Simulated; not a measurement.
Results of a calculation; reference values are marked as such.
Species: Sb. Configuration: [Kr] 4d10 5s2 5p2 4f1 (not the ground configuration). Code: a radial shooting solver on a logarithmic mesh with Libxc functionals. Model: scalar-relativistic Kohn-Sham, r2SCAN, spin-unpolarised, spherical densities, finite nucleus; meta-GGA in the generalised Kohn-Sham scheme; Fermi nuclear charge, rms radius 4.6802 fm.

Radial electron density D(r) = 4 pi r^2 rho(r):

r (bohr),D(r) (e/bohr)
0.004718,20.56
0.005626,25.98
0.006655,31.95
0.007936,38.89
0.009463,46.19
0.01128,53.30
0.01335,59.24
0.01592,63.78
0.01898,65.90
0.02263,65.32
0.02677,62.69
0.03192,59.19
0.03807,57.14
0.04539,58.79
0.05413,65.08
0.06403,73.95
0.07635,82.25
0.09105,84.67
0.1086,78.96
0.1284,68.75
0.1531,60.19
0.1826,59.85
0.2178,66.34
0.2576,70.34
0.3072,63.71
0.3663,46.83
0.4368,29.74
0.5167,21.94
0.6161,22.73
0.7346,25.19
0.876,23.16
1.036,17.38
1.236,10.86
1.473,6.348
1.757,3.998
2.095,2.807
2.478,1.995
2.955,1.236
3.524,0.6307
4.202,0.2536
4.971,0.08341
5.928,0.02201
7.068,0.01034
8.428,0.01513
9.97,0.02587
11.89,0.04330
14.18,0.06109
16.91,0.06888
20,0.06362
23.85,0.04035
28.43,0.01433
33.91,0.002728
40.11,0.0003257

D(r) has 5 maxima, at r = 0.0199, 0.0882, 0.258, 0.752, 17.5 bohr, and minima at 0.0390, 0.169, 0.546, 7.07 bohr, inside which lie 1.99, 11.20, 28.92, 50.01 electrons.

The calculation behind this took 0.17 s (wall time) on one thread (processor not recorded).
